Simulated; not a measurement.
Values are calculated unless marked as measured or tabulated.
Species: Lr II. Configuration: [Rn] 5f14 7s2.

Level of theory: Dirac Kohn-Sham, LDA (Slater exchange, Perdew-Wang correlation), spin-unpolarised, spherical densities, finite nucleus; Fermi nuclear charge, rms radius 5.95 fm (estimated from 0.836 A^(1/3) + 0.57 fm) (a radial shooting solver on a logarithmic mesh with Libxc functionals).

Energy parts (eV):
part                       energy
total                 -1026091.86
kinetic                1349829.02
electron-nucleus      -2735757.88
Hartree                 375507.98
exchange-correlation    -15670.98

Orbitals (lengths in bohr, moments of r in powers of bohr; r(90%) holds 90 % of the orbital's charge):
1s1/2: occ. 2; eigenvalue (eV) -153150.6; r(90%) 0.0215
2s1/2: occ. 2; eigenvalue (eV) -29926.86; r(90%) 0.0753
2p1/2: occ. 2; eigenvalue (eV) -29038.19; r(90%) 0.0643
2p3/2: occ. 4; eigenvalue (eV) -22215.33; r(90%) 0.0801
3s1/2: occ. 2; eigenvalue (eV) -7820.401; r(90%) 0.183
3p1/2: occ. 2; eigenvalue (eV) -7398.669; r(90%) 0.175
3p3/2: occ. 4; eigenvalue (eV) -5781.118; r(90%) 0.204
3d3/2: occ. 4; eigenvalue (eV) -5115.462; r(90%) 0.181
3d5/2: occ. 6; eigenvalue (eV) -4812.023; r(90%) 0.189
4s1/2: occ. 2; eigenvalue (eV) -2121.840; r(90%) 0.381
4p1/2: occ. 2; eigenvalue (eV) -1922.372; r(90%) 0.380
4p3/2: occ. 4; eigenvalue (eV) -1477.235; r(90%) 0.436
4d3/2: occ. 4; eigenvalue (eV) -1162.422; r(90%) 0.436
4d5/2: occ. 6; eigenvalue (eV) -1084.842; r(90%) 0.451
4f5/2: occ. 6; eigenvalue (eV) -669.6017; r(90%) 0.440
4f7/2: occ. 8; eigenvalue (eV) -647.6674; r(90%) 0.447
5s1/2: occ. 2; eigenvalue (eV) -502.6921; r(90%) 0.755
5p1/2: occ. 2; eigenvalue (eV) -418.2158; r(90%) 0.781
5p3/2: occ. 4; eigenvalue (eV) -299.2068; r(90%) 0.899
5d3/2: occ. 4; eigenvalue (eV) -175.6374; r(90%) 0.996
5d5/2: occ. 6; eigenvalue (eV) -158.2304; r(90%) 1.04
5f5/2: occ. 6; eigenvalue (eV) -21.1633; r(90%) 1.55
5f7/2: occ. 8; eigenvalue (eV) -18.5009; r(90%) 1.61
6s1/2: occ. 2; eigenvalue (eV) -78.4621; r(90%) 1.67
6p1/2: occ. 2; eigenvalue (eV) -52.6326; r(90%) 1.88
6p3/2: occ. 4; eigenvalue (eV) -34.0800; r(90%) 2.31
7s1/2: occ. 2; eigenvalue (eV) -11.7368; r(90%) 4.57

The highest occupied level is 7s1/2 at -11.737 eV. The electron density at the nucleus is 1.567e+07 e/bohr^3.

Timing: the run behind this took 0.2 s of wall time on one thread (processor not recorded).
